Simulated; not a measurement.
# Which is lower?

The two ends of one reaction step of CH8AlAsO, singlet (PBE0-D4/def2-TZVP).

A:

```xyz
12
angstrom
Al -0.8384 0.6557 0.1589
H -2.2089 0.3931 -0.6081
C 0.7717 1.3358 -0.6921
O -0.8488 0.5785 1.8642
H -0.8586 -1.7081 -0.4515
As 0.3494 -2.5770 -0.0829
H 0.7213 2.4265 -0.7826
H 0.9022 0.9366 -1.7016
H 1.6670 1.1010 -0.1108
H -1.6370 0.3561 2.3566
H 0.7202 -1.6778 1.0866
H 1.2599 -1.8204 -1.0369
```

B:

```
atom    x (Å)    y (Å)    z (Å)
 Al1   0.0248  -0.1104   0.4254
  H2  -2.0575  -0.0340  -1.2950
  C3   0.6614   1.3729  -0.6696
  O4  -0.9138   0.1291   1.8261
  H5  -2.3812  -0.2232  -0.6456
 As6   0.5306  -2.4439  -0.0231
  H7   0.0061   2.2465  -0.6121
  H8   0.7514   1.0843  -1.7210
  H9   1.6578   1.6887  -0.3424
 H10  -1.1977   0.9898   2.1297
 H11   0.9854  -2.6301   1.4177
 H12   1.9327  -2.0697  -0.4901
```

Basis: def2-TZVPP; cores frozen in the correlated methods. Filled d shells of the heavier atoms are correlated. The def2 sets are not built for correlating such inner shells, so the correlated values are less sure here. B3LYP uses VWN-RPA correlation.

Question: Which structure is lower at CCSD(T), and by how much? (To be estimated.)

Answer: Computed: B, by 7.81 kcal/mol (electronic energy, against the other). By their contacts, A is a complex of CH₅AlO ([CH3][AlH][OH]) + AsH₃ and B is a complex of CH₆AlAsO ([CH3][Al]([OH])[AsH2]) + H₂.

All methods give the same order:

```json
{"method": "SPW92", "E(B) − E(A) (kcal/mol)": "-6.88"}
{"method": "PBE-D4", "E(B) − E(A) (kcal/mol)": "-8.53"}
{"method": "BLYP-D4", "E(B) − E(A) (kcal/mol)": "-7.19"}
{"method": "r2SCAN-D4", "E(B) − E(A) (kcal/mol)": "-8.57"}
{"method": "B97M-V", "E(B) − E(A) (kcal/mol)": "-3.50"}
{"method": "PBE0-D4", "E(B) − E(A) (kcal/mol)": "-8.37"}
{"method": "B3LYP-D4", "E(B) − E(A) (kcal/mol)": "-7.07"}
{"method": "r2SCAN0-D4", "E(B) − E(A) (kcal/mol)": "-8.50"}
{"method": "BHLYP-D4", "E(B) − E(A) (kcal/mol)": "-6.63"}
{"method": "CAM-B3LYP-D4", "E(B) − E(A) (kcal/mol)": "-6.13"}
{"method": "wB97X-V", "E(B) − E(A) (kcal/mol)": "-6.98"}
{"method": "wB97M-V", "E(B) − E(A) (kcal/mol)": "-7.12"}
{"method": "B2PLYP", "E(B) − E(A) (kcal/mol)": "-7.90"}
{"method": "PBE-QIDH", "E(B) − E(A) (kcal/mol)": "-8.82"}
{"method": "RPA on PBE", "E(B) − E(A) (kcal/mol)": "-6.78"}
{"method": "HF", "E(B) − E(A) (kcal/mol)": "-5.34"}
{"method": "MP2", "E(B) − E(A) (kcal/mol)": "-9.64"}
{"method": "CCSD", "E(B) − E(A) (kcal/mol)": "-7.18"}
{"method": "CCSD(T)", "E(B) − E(A) (kcal/mol)": "-7.81"}
```

No T1 diagnostic of these runs exceeds 0.012.

Labels in which every atom is bracketed show which atoms are joined, not bond orders.

For scale, one of the runs: CCSD(T)/def2-TZVPP, 264 basis functions, launched by `dft run in.yaml --threads 8 --pin off --events-out ev --progress --plain --max-ram 19148MiB`. Time: 110 s of wall clock on 8 CPU threads of an Arm Neoverse V1; the host was shared. Peak host memory: 6.4 GiB.
